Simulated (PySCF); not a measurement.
# How methods differ on the ionisation energy of Pa⁴⁷⁺

Pa⁴⁷⁺ [Kr] 4d8 [4d3/2^4 4d5/2^4, M_J = 4] → Pa⁴⁸⁺ [Kr] 4d7 [4d3/2^4 4d5/2^3, M_J = 9/2], as a difference of total energies. All numbers are calculated (PySCF 2.14, the two-component X2C-1e Hamiltonian, in an uncontracted even-tempered set (16 s from 6.6 bohr⁻², ratio 2.8; 14 p from 8.5 bohr⁻², ratio 2.8; 9 d from 8.5 bohr⁻², ratio 2.8; 3 f from 36 bohr⁻², ratio 3)). Correlated levels: [Ar] 3d10 frozen; the 90 highest virtual spinors dropped. "Screened" scales the spin-orbit matrix elements by Boettger's factors to mimic the two-electron term; Breit and QED terms are absent.

```
                    method  ionisation energy (eV)
           GHF (spin-free)                  2640.9
          GMP2 (spin-free)                  2641.3
 GHF (screened spin-orbit)                  2619.8
GMP2 (screened spin-orbit)                  2620.2
```

Breit and QED terms and the two-electron picture change are absent.

The spin-free rows relax to the high-spin LS determinant and lack the spin-orbit shift.

The labels give the starting determinants; with spin-orbit coupling the two ends relaxed to ⟨J²⟩ = 20.00, ⟨L²⟩ = 13.43, ⟨S²⟩ = 1.92 and ⟨J²⟩ = 24.75, ⟨L²⟩ = 16.47, ⟨S²⟩ = 2.61.

For comparison: 2620 ± 4 eV (theoretical estimate listed by NIST; NIST Atomic Spectra Database, ionization energies).
